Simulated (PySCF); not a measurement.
Someone meant to run PySCF with MN15/cc-pVTZ on As2, charge -1, doublet, at a GFN2-xTB geometry (a state made from the parent by changing its charge; the spin is typed, not shown lowest) (in this run its highest filled SCF level lies above zero, so its values depend strongly on the basis, on diffuse functions most of all).

Input for PySCF:
```python
from pyscf import gto, scf, dft

mol = gto.Mole()
mol.atom = '''
    As   -0.00000000   -0.00000000   -1.07788890
    As    0.00000000    0.00000000    1.07788890
'''
mol.basis = 'cc-pvtz'
mol.charge = -1
mol.spin = 1
mol.verbose = 3
mol.build()

mf = dft.RKS(mol)
mf.xc = 'mn15'
mf.kernel()
```

It wrote (shortened):

```
converged SCF energy = -4472.49743936727
```

Problem. Find the mistake and give the fix.

Solution. A restricted method was typed for an open shell. The run ends without an error, but with the result of another method (restricted open-shell): -4472.49744 Eh against -4472.49882 Eh for the correct input (0.87 kcal/mol). Mend: use the unrestricted one.
```diff
-mf = dft.RKS(mol)
+mf = dft.UKS(mol)
 mf.xc = 'mn15'
```
